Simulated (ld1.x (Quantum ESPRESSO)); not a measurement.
Building the ultrasoft potential for Cf (PBEsol, fully relativistic).

```json
{
 "Element": "californium (Cf)",
 "Generator": "ld1.x (Quantum ESPRESSO) 7.5",
 "Type": "ultrasoft",
 "Functional": "PBEsol",
 "Relativity": "fully relativistic",
 "Frozen core": "[Xe] 4f14 5d10 5f9",
 "Valence charge": "11",
 "Reference configuration": "6s2 6p6 6d1 7s0 7p0 (charge +2)",
 "Partial waves": "6s (bound): rcut 1.95, rcutus 2.65 bohr; 7s (bound, empty): rcut 1.95, rcutus 2.65 bohr; 6p (bound): rcut 2.10, rcutus 2.85 bohr; 7p (bound, empty): rcut 2.10, rcutus 2.85 bohr; 6d (bound): rcut 2.90, rcutus 4.00 bohr; 6d channel at 0.95 Ry: rcut 2.90, rcutus 4.00 bohr",
 "Local potential": "all-electron potential smoothed inside 2.00 bohr (lloc = -1)",
 "Core correction": "a·sin(br)/r model core inside 2.55 bohr",
 "Augmentation charge": "PSQ, radius 1.75 bohr"
}
```

Open shells are filled in proportion to 2j + 1 (rel_dist='average').

All-electron outer shells of the reference configuration (PBEsol, scalar-relativistic, ld1.x):

```tsv
shell	level (eV)	outermost node (bohr)	outermost maximum (bohr)
6s	-74.47	0.69	1.18
6p	-41.35	0.79	1.42
5f	-22.55	0.38	0.86
7s	-16.25	1.53	2.86
6d	-14.55	0.94	2.07
7p	-10.51	1.93	3.82
```

(1) Does the generator finish with these settings?

Results:

(1) No. ld1.x (Quantum ESPRESSO) 7.5 stopped with "chargeps: negative rho": the spherical valence density built from the smooth waves and the augmentation charge turned negative at some radius.

Time and hardware: the calculation behind this lasted 0.32 s of wall time on one thread (processor not recorded).
